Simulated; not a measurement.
Task: All-electron atom: Md XVII in [Hg] 5f5. Calculated with a radial shooting solver on a logarithmic mesh with Libxc functionals: non-relativistic Kohn-Sham, LB94 model potential, spin-polarised, spherical densities, point nucleus; open shells are filled with parallel spins first (spin-orbit coupling, left out, can overturn this in heavy ions); relativity is left out, which matters for an element this heavy. Some entries of the table are withheld. Estimate them.

| orbital | occ. | eigenvalue (eV) | <r> (bohr) |
|---|---|---|---|
| 1s down | 1 | -122537.5 | 0.01495 |
| 1s up | 1 | -122537.5 | 0.01495 |
| 2s down | 1 | -21951.58 | 0.06234 |
| 2s up | 1 | -21951.50 | 0.06234 |
| 2p down | 3 | -21325.02 | 0.05250 |
| 2p up | 3 | -21324.96 | 0.05250 |
| 3s up | 1 | -5958.300 | 0.1540 |
| 3s down | 1 | -5957.541 | 0.1540 |
| 3p up | 3 | -5643.052 | 0.1457 |
| 3p down | 3 | -5642.416 | 0.1457 |
| 3d up | 5 | -5051.509 | 0.1257 |
| 3d down | 5 | -5051.167 | 0.1257 |
| 4s up | 1 | -1821.864 | 0.3231 |
| 4s down | 1 | -1821.672 | 0.3233 |
| 4p up | 3 | -1670.730 | 0.3209 |
| 4p down | 3 | -1670.485 | 0.3210 |
| 4d up | 5 | -1387.222 | 0.3135 |
| 4d down | 5 | -1386.815 | 0.3137 |
| 4f up | 7 | -991.1431 | 0.2936 |
| 4f down | 7 | -990.4018 | 0.2938 |
| 5s up | 1 | -644.9451 | 0.6403 |
| 5s down | 1 | -643.1979 | 0.6391 |
| 5p up | 3 | -581.8532 | 0.6584 |
| 5p down | 3 | -579.9750 | 0.6570 |
| 5d up | 5 | -468.3777 | 0.7011 |
| 5d down | 5 | -466.2463 | 0.6992 |
| 5f up | 5 | -326.3387 | 0.7993 |
| 5f down | 0 | -323.8392 | 0.7963 |
| 6s up | 1 | (1) | (2) |
| 6s down | 1 | (3) | (4) |
| 6p up | 0 | -284.8479 | (5) |
| 6p down | 0 | -281.9706 | (6) |
| 7s up | 0 | -186.1311 | 1.919 |
| 7s down | 0 | -184.9661 | 1.927 |

Result: 
(1) 6s up eigenvalue (eV): -310.3384
(2) 6s up <r> (bohr): 1.187
(3) 6s down eigenvalue (eV): -307.3609
(4) 6s down <r> (bohr): 1.189
(5) 6p up <r> (bohr): 1.240
(6) 6p down <r> (bohr): 1.243

Time and hardware: the run behind this took 0.29 s of wall time on one thread (processor not recorded).
